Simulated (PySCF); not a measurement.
Donors bound to In(Cl)3. Isolated molecules, 0 K electronic values unless said otherwise. One relaxed conformer stands for each flexible species; it need not be the lowest. Strings in code marks are SMILES.

These are PBE-D3(BJ)/def2-TZVP // B3LYP-D3(BJ)/def2-SVP run with PySCF 2.14.0 values and carry that method's errors. All candidates: neutral, multiplicity 1. Excitations are Tamm–Dancoff values on a coarser integration grid. The basis has no diffuse functions, so Rydberg states are missing or too high.

| Property | Result |
|---|---|
| HOMO | -7.03 eV |
| LUMO | -2.66 eV |
| S1 excitation (TDA) | 4.50 eV |

Say which member has these values.
(A) [In(Cl)3(O(CH3)2)]
(B) [In(Cl)3(pyridine)]
(C) [In(Cl)3(CH3CN)]
(D) [In(Cl)3(N(CH3)3)]

C, [In(Cl)3(CH3CN)]. The others give [In(Cl)3(O(CH3)2)]: -7.38 eV, -3.09 eV, 4.43 eV; [In(Cl)3(pyridine)]: -7.03 eV, -3.38 eV, 3.65 eV; [In(Cl)3(N(CH3)3)]: -7.22 eV, -2.78 eV, 4.57 eV
